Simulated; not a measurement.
Input file:

```yaml
crystal:
  lattice:
    - [10.04, 0.0, 0.0]
    - [-5.02, 8.694895, 0.0]
    - [0.0, 0.0, 12.0]
  atoms:
    - { symbol: B, position: [0.0, 0.0, 0.08333333] }
    - { symbol: "N", position: [0.16666667, 0.08333333, 0.08333333] }
    - { symbol: B, position: [0.0, 0.25, 0.08333333] }
    - { symbol: "N", position: [0.16666667, 0.33333334, 0.08333333] }
    - { symbol: B, position: [0.0, 0.5, 0.08333333] }
    - { symbol: "N", position: [0.16666667, 0.58333334, 0.08333333] }
    - { symbol: B, position: [0.0, 0.75, 0.08333333] }
    - { symbol: "N", position: [0.16666667, 0.83333334, 0.08333333] }
    - { symbol: B, position: [0.25, 0.0, 0.08333333] }
    - { symbol: "N", position: [0.41666667, 0.08333333, 0.08333333] }
    - { symbol: B, position: [0.25, 0.25, 0.08333333] }
    - { symbol: "N", position: [0.41666667, 0.33333334, 0.08333333] }
    - { symbol: B, position: [0.25, 0.5, 0.08333333] }
    - { symbol: "N", position: [0.41666667, 0.58333334, 0.08333333] }
    - { symbol: B, position: [0.25, 0.75, 0.08333333] }
    - { symbol: "N", position: [0.41666667, 0.83333334, 0.08333333] }
    - { symbol: B, position: [0.5, 0.0, 0.08333333] }
    - { symbol: "N", position: [0.66666667, 0.08333333, 0.08333333] }
    - { symbol: B, position: [0.5, 0.25, 0.08333333] }
    - { symbol: "N", position: [0.66666667, 0.33333334, 0.08333333] }
    - { symbol: B, position: [0.5, 0.5, 0.08333333] }
    - { symbol: "N", position: [0.66666667, 0.58333334, 0.08333333] }
    - { symbol: B, position: [0.5, 0.75, 0.08333333] }
    - { symbol: "N", position: [0.66666667, 0.83333334, 0.08333333] }
    - { symbol: B, position: [0.75, 0.0, 0.08333333] }
    - { symbol: "N", position: [0.91666667, 0.08333333, 0.08333333] }
    - { symbol: B, position: [0.75, 0.25, 0.08333333] }
    - { symbol: "N", position: [0.91666667, 0.33333334, 0.08333333] }
    - { symbol: B, position: [0.75, 0.5, 0.08333333] }
    - { symbol: "N", position: [0.91666667, 0.58333334, 0.08333333] }
    - { symbol: B, position: [0.75, 0.75, 0.08333333] }
    - { symbol: "N", position: [0.91666667, 0.83333334, 0.08333333] }
    - { symbol: C, position: [0.38888889, 0.94444445, 0.1925] }
    - { symbol: O, position: [0.11111111, 0.88888889, 0.1675] }
    - { symbol: O, position: [0.3327111, 1.02224788, 0.2175] }
basis:
  ecutwfc: 420.0
kpoints:
  mp_grid: { grid: [1, 1, 1] }
hamiltonian:
  xc: pbe
  dispersion: d3bj
scf:
  occupations: { method: fermi_dirac, width: 0.05 }
  lower_state_search: "off"
relax:
  f_tol: 0.03
  max_steps: 60
  adjacent_minimum: "off"
```

Launched with:

```bash
$ dft run input.yaml --threads 2 --pin off --max-ram 5120MiB --backend cpu --events-out ev --progress --plain --runs-dir out
```

Hardware: 2 threads of Arm Neoverse V1, with other jobs on the host.

Problem. Roughly how long does this run take, and how much memory?

Solution. 2.4 min, with a peak of 0.82 GiB, for 30 ionic steps.
